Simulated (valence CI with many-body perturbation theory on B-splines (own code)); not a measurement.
## Basis-set convergence for Md⁶²⁺

Computed by configuration interaction combined with many-body perturbation theory (CI+MBPT): three valence electrons over a frozen Dirac-Fock core [Kr], radial functions for each j: 7 s, 7 p, 8 d, 6 f, 4 g, 1 h, with the one-electron correlation potential Σ1 (screened to all orders), the two-electron term Σ2, the three-electron term Σ3, Breit, model QED; selected single and double excitations, second order for the rest, scaled by the run's own slope (own B-spline code, finite nucleus).

No measured spectrum was set against this ion. As an estimate, large intervals hold to a few tenths of a per cent, small ones and those within an open d or f shell to about a per cent. The list stops below the first excitations out of the core. Only levels of the ground parity were solved; by the run's estimate the other parity begins above the list, which can be wrong where configurations are misplaced.

The reference run has the lowest level (4d3/2^3) J=3/2 and an ionisation energy of 4195.78 eV. Its largest variational space holds 4831 state functions.

Levels are named by their leading jj configuration (3d3/2^4 stands for four electrons in 3d with j = 3/2), which in mixed levels can hold well under half, so a name can repeat and another be missing. Letters in brackets count levels of one name in rising energy.

Changed runs:
A. basis 6 s, 6 p, 5 d, 5 f, 1 g
B. basis 5 s, 5 p, 4 d, 4 f

Excitation energies of the reference run in cm⁻¹, and shifts in cm⁻¹:

| Level | Reference | A | B |
| --- | --- | --- | --- |
| (4d3/2^2 4d5/2) J=5/2 [a] | 724243 | -203 | -589 |
| (4d3/2^2 4d5/2) J=3/2 | 750350 | -167 | -248 |
| (4d3/2^2 4d5/2) J=9/2 | 774953 | +6.9 | +195 |
| (4d3/2^2 4d5/2) J=7/2 | 777828 | -22 | +99 |
| (4d3/2^2 4d5/2) J=1/2 | 778231 | -87 | +101 |
| (4d3/2^2 4d5/2) J=5/2 [b] | 897091 | +116 | +806 |
| (4d3/2 4d5/2^2) J=7/2 [a] | 1490640 | -216 | -583 |
| (4d3/2 4d5/2^2) J=9/2 | 1517810 | -135 | -248 |
| (4d3/2 4d5/2^2) J=3/2 [a] | 1537980 | -118 | -206 |
| (4d3/2 4d5/2^2) J=1/2 | 1553420 | -60 | +203 |
| (4d3/2 4d5/2^2) J=5/2 [a] | 1553810 | -140 | -109 |
| (4d3/2 4d5/2^2) J=11/2 | 1563620 | +13 | +374 |
| Ionisation energy (eV) | 4195.78 | -0.05 | -0.14 |

Time and hardware: 3 timed runs behind this took 35 to 42 s of wall time each, on one thread of Arm Neoverse V1. The hosts were shared with other jobs, which can slow a run.
